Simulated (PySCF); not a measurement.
Relativistic effects on the NMR shieldings of trans-Sn(H2O)2Cl4, Cl₄H₄O₂Sn

Geometry:
| atom | x (Å) | y (Å) | z (Å) |
| --- | --- | --- | --- |
| Sn1 | 0.004 | -0.008 | -0.002 |
| O2 | 0.090 | -0.035 | 2.274 |
| H3 | -0.852 | -0.059 | 2.515 |
| H4 | 0.386 | 0.868 | 2.481 |
| O5 | -0.080 | 0.013 | -2.279 |
| H6 | -0.336 | -0.907 | -2.468 |
| H7 | 0.859 | 0.074 | -2.527 |
| Cl8 | 2.354 | -0.283 | -0.301 |
| Cl9 | -2.344 | 0.265 | 0.317 |
| Cl10 | 0.318 | 2.345 | 0.242 |
| Cl11 | -0.313 | -2.359 | -0.268 |

Method: GIAO shieldings at PBE0/pcSseg-1 (x2c-TZVPall-2c with s functions decontracted on Sn, pcSseg-1 with s functions decontracted on Cl), gas phase, Gaussian nuclear model, PBE0-D3(BJ)/def2-SVP geometry; PySCF integrals, density fitting.

Equivalent atoms are averaged.

Isotropic shieldings, scalar-relativistic X2C:
| atoms | σ (ppm) |
| --- | --- |
| Sn1 | 2920 |
| Cl8/Cl9/Cl10/Cl11 | 614.4 |
| O2/O5 | 220.3 |
| H3/H4/H6/H7 | 27.38 |

**Question.** Give the shieldings of the two-component calculation and the changes.

**Answer.** 
```
            atoms  place against the nearest atom past Zn  spin change  σ, full (ppm)
              Sn1                                  itself        +1151           4070
Cl8/Cl9/Cl10/Cl11                                  bonded        +41.2          655.7
            O2/O5                                  bonded         +5.1          225.4
      H3/H4/H6/H7                            2 bonds away        +0.04          27.42
```

Spin change: spin–orbit X2C less spin-free X2C; at a heavy nucleus it also holds the spin-dependent field terms, which shield all compounds of the element alike (a few ppm at F already). At H3/H4/H6/H7 (2 bonds away): shielded by 0.04 ppm, so its chemical shift falls against a spin-free estimate.

**Question.** How much does spin–orbit coupling lower the total energy, and what happens to the HOMO–LUMO gap?

**Answer.** With screened-nuclear spin–orbit coupling the energy falls by 22.5 eV, nearly all of it in the cores of the heavy atoms; the gap stays at 5.40 eV.

Time and hardware: of two timed runs behind this (inputs of 11 atoms), the shorter took 2.2 min of wall time and the longer 7.4 min, on one thread of Arm Neoverse V2. The hosts were shared with other jobs, which can slow a run.
